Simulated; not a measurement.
Values are calculated unless marked as measured or tabulated.
Species: Sn XXIV. Configuration: [Ar] 3d9 (the NIST ground configuration). Code: a radial shooting solver on a logarithmic mesh with Libxc functionals. Model: scalar-relativistic Kohn-Sham, RPBE, spin-unpolarised, spherical densities, point nucleus.

Radial electron density D(r) = 4 pi r^2 rho(r):

| r (bohr) | D(r) (e/bohr) |
|---|---|
| 0.001124 | 1.920 |
| 0.001406 | 2.833 |
| 0.001745 | 4.093 |
| 0.002183 | 5.944 |
| 0.002731 | 8.537 |
| 0.003389 | 11.95 |
| 0.00424 | 16.65 |
| 0.005305 | 22.71 |
| 0.006637 | 30.16 |
| 0.008237 | 38.44 |
| 0.01031 | 47.51 |
| 0.01289 | 55.90 |
| 0.016 | 61.85 |
| 0.02002 | 64.35 |
| 0.02504 | 62.64 |
| 0.03133 | 58.33 |
| 0.03889 | 55.38 |
| 0.04865 | 57.88 |
| 0.06086 | 67.19 |
| 0.07554 | 77.69 |
| 0.0945 | 80.96 |
| 0.1182 | 71.77 |
| 0.1479 | 57.81 |
| 0.1836 | 52.86 |
| 0.2297 | 58.65 |
| 0.2873 | 60.70 |
| 0.3566 | 47.50 |
| 0.4461 | 24.95 |
| 0.5582 | 8.195 |
| 0.6983 | 1.556 |
| 0.8667 | 0.1668 |
| 1.084 | 0.007362 |

D(r) has 3 maxima, at r = 0.0203, 0.0901, 0.267 bohr, and minima at 0.0402, 0.179 bohr, inside which lie 2.00, 11.27 electrons.

The run behind this needed 0.07 s of wall time on one thread (processor not recorded).
